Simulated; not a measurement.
`C=[CH][Zn][SiH3]` + `CS[SiH2]O` → `CS[SiH2]O[SiH3]` + `C=[CH][ZnH]`  (cleavage of the Si–Zn bond)

Gas-phase electronic energies from the program, PBE0-D4/def2-TZVP geometries. CCSD(T)/CBS adds triple-zeta CCSD(T) − MP2 to the extrapolated MP2 energy (def2 sets, frozen cores). Functionals use def2-TZVPP. Scalar relativity is left out up to krypton. Each species was taken in one conformer, which may not be the lowest.

Problem. Is it downhill or uphill in electronic energy at CCSD(T)/CBS, and by how much? (Estimate.)

Solution. Computed: Downhill: ΔE = -18.4 kcal/mol.

Problem. What do these levels give: r2SCAN-D4, PBE0-D4, ωB97X-V, ωB97M-V, PBE, r2SCAN, PBE0, HF/def2-TZVPP, MP2/def2-TZVPP, HF/def2-QZVPP, SCS-MP2/def2-QZVPP, CCSD/CBS(def2)? (Estimate.)

Solution. Computed: r2SCAN-D4 -17.3, PBE0-D4 -15.1, ωB97X-V -18.6, ωB97M-V -18.6, PBE -11.9, r2SCAN -16.9, PBE0 -13.8, HF/def2-TZVPP -23.2, MP2/def2-TZVPP -20.3, HF/def2-QZVPP -23.8, SCS-MP2/def2-QZVPP -21.1, CCSD/CBS(def2) -18.9 kcal/mol.

Largest T1 diagnostic among the species: 0.015.

From PBE to PBE0 (25 % exact exchange), in def2-TZVPP and without D4, ΔE moves by −2.0 kcal/mol. The D4 term adds −2.2 kcal/mol with B3LYP and −1.2 kcal/mol with PBE0; it sums over pairs of atoms, weighted by their polarisabilities, and B3LYP, whose exchange is more repulsive, gets the larger term. In def2-TZVPP, CCSD(T) changes the Hartree–Fock value by +4.2 kcal/mol (the triples alone add +0.6 kcal/mol) and MP2 changes it by +2.9 kcal/mol.

B3LYP here is the variant with VWN-RPA as its local correlation; programs differ in this.

Wall times of runs on species here (7 to 13 atoms): PBE0-D4/def2-TZVPP single point (4 runs), 2.9 to 4.9 s each; wB97X-V/def2-TZVPP single point (4 runs), 6 to 12 s each; MP2/def2-QZVPP single point (2 runs), 29 to 36 s each; CCSD(T)/def2-TZVPP single point (2 runs), 2.2 to 5.3 min each. They ran on 2 to 4 threads of AMD EPYC 7R43 or Arm Neoverse V1. The hosts were shared with other jobs. The program was a development build.
